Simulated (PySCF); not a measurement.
C2H6Al2F4O2, neutral, multiplicity 1. Atoms are numbered in the order given.

```xyz
16

Al     0.0000     0.0000     1.3799
Al     0.0000     0.0000    -1.3799
O     -0.3989    -1.1388     0.0000
C     -0.4220    -2.5723     0.0000
H      0.0985    -2.9447     0.8940
H     -1.4633    -2.9255     0.0000
H      0.0985    -2.9447    -0.8940
F      1.2874    -0.5975     2.2462
F     -1.2874     0.5975     2.2462
O      0.3989     1.1388     0.0000
C      0.4220     2.5723     0.0000
H     -0.0985     2.9447    -0.8940
H     -0.0985     2.9447     0.8940
H      1.4633     2.9255     0.0000
F      1.2874    -0.5975    -2.2462
F     -1.2874     0.5975    -2.2462
```
Charge 0, spin multiplicity 1.

Coordinates come from a B3LYP-D3(BJ)/def2-SVP optimisation. The isomer is the one that the SMILES or the coordinates give; other isomers of the formula were not compared. One conformer was computed; it need not be the lowest.

All values below come from PySCF with PBE/pcSseg-1.

GIAO shieldings, no solvent; atoms alike by connectivity are averaged. δ = σ(ref) − σ: ¹⁷O against H2O (σ = 334.3 ppm); ¹³C against TMS (σ = 182.0 ppm); ¹H against TMS (σ = 31.49 ppm); ¹⁹F against CFCl3 (σ = 133.6 ppm), references at their B3LYP-D3(BJ)/def2-TZVP geometries, non-relativistic.

| atoms | nucleus | count | δ (ppm) |
|---|---|---|---|
| O3, O10 | ¹⁷O | 2 | 20.1 |
| C4, C11 | ¹³C | 2 | … |
| H5, H6, H7, H12, H13, H14 | ¹H | 6 | … |
| F8, F9, F15, F16 | ¹⁹F | 4 | -244.9 |

Complete the blanks. (An estimate is asked for; the answer gives what the named calculation found.)


- H5, H6, H7, H12, H13, H14, δ (ppm): 4.15
- C4, C11, δ (ppm): 59.0
